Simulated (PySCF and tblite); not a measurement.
Values are calculated unless marked as measured or tabulated.
C₆H₁₂O, numbered as in [CH3:1][C@H:2]1[CH2:3][CH2:4][CH2:5][O:6][CH2:7]1.

Conformers came from 90 starts (ETKDG and KDG, MMFF94s, GFN2-xTB); geometries are PBE0-D3(BJ)/def2-SVP. Energies: PBE0-D3(BJ)/def2-TZVP, with GFN2-xTB thermal terms (modes under about 100 cm⁻¹ blended into free rotors). Symmetry numbers and mirror images are counted. Conformers within 4 kcal/mol (GFN2-xTB free energy) were kept, 7 at most. Couplings: B3LYP/pcSseg-1 with pcJ-1 on H (gas phase; spin-dipole term only for pairs with B, N, F, Si or P). Couplings are for ¹H. Of two unlike H on one atom, a is the less shielded (PBE0/pcSseg-1). Codes: tblite and PySCF.

The 6-ring runs over atoms 2–3–4–5–6–7.

```tsv
conformer	shape	weight %
1	6-ring chair (all substituents equatorial)	92.7
2	6-ring chair (C1 axial)	7.3
```

Dihedral angles along the coupling paths:

```
   coupling  conformer  dihedral (°)
 ³J(H2,H3b)          1           175
 ³J(H2,H3b)          2            69
 ³J(H2,H3a)          1            59
 ³J(H2,H3a)          2           -48
 ³J(H2,H7a)          1           -58
 ³J(H2,H7a)          2            52
 ³J(H2,H7b)          1          -176
 ³J(H2,H7b)          2           -67
³J(H3b,H4a)          1          -172
³J(H3b,H4a)          2           -64
³J(H3b,H4b)          1           -54
³J(H3b,H4b)          2            54
³J(H3a,H4a)          1           -55
³J(H3a,H4a)          2            52
```

Question: What are these vicinal couplings in each conformer, and averaged?

Answer: 
```csv
coupling,conformer,dihedral (°),J (Hz),average (Hz)
"³J(H2,H3b)",1,175,12.5,11.7
"³J(H2,H3b)",2,69,2.5,11.7
"³J(H2,H3a)",1,59,4.1,4.2
"³J(H2,H3a)",2,-48,5.3,4.2
"³J(H2,H7a)",1,-58,4.8,4.6
"³J(H2,H7a)",2,52,3.0,4.6
"³J(H2,H7b)",1,-176,11.1,10.4
"³J(H2,H7b)",2,-67,1.6,10.4
"³J(H3b,H4a)",1,-172,14.1,13.3
"³J(H3b,H4a)",2,-64,2.8,13.3
"³J(H3b,H4b)",1,-54,4.5,4.5
"³J(H3b,H4b)",2,54,4.7,4.5
"³J(H3a,H4a)",1,-55,4.3,4.4
"³J(H3a,H4a)",2,52,5.1,4.4
```

Cost: the run behind this (19 atoms in its input) needed 6.5 min of wall time on one thread of AMD EPYC 7571. The host was shared, so the time is rough.
